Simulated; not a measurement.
The numbers below are computed, except where a source is named.
Rh+, 44 electrons, occupied as [Ar] 3d10 4s1.75 4p6 4d8 4f0.25 (fractional occupations, a model configuration). Code: a radial shooting solver on a logarithmic mesh with Libxc functionals. Model: scalar-relativistic Kohn-Sham, r2SCAN, spin-unpolarised, spherical densities, finite nucleus; meta-GGA in the generalised Kohn-Sham scheme; Fermi nuclear charge, rms radius 4.4945 fm.

X-ray form factor f0, the Fourier transform of the density (f0(0) = 44):

sin(theta)/lambda (1/angstrom)  f0 (electrons)
0.05                                    43.107
0.1                                     41.385
0.15                                    38.916
0.2                                     36.121
0.25                                    33.321
0.3                                     30.712
0.4                                     26.365
0.5                                     23.159
0.6                                     20.793
0.8                                     17.325
1                                       14.439
1.25                                    11.288
1.5                                      8.881
2                                        6.258

Run time: the run behind this took 0.35 s of wall time on one thread (processor not recorded).
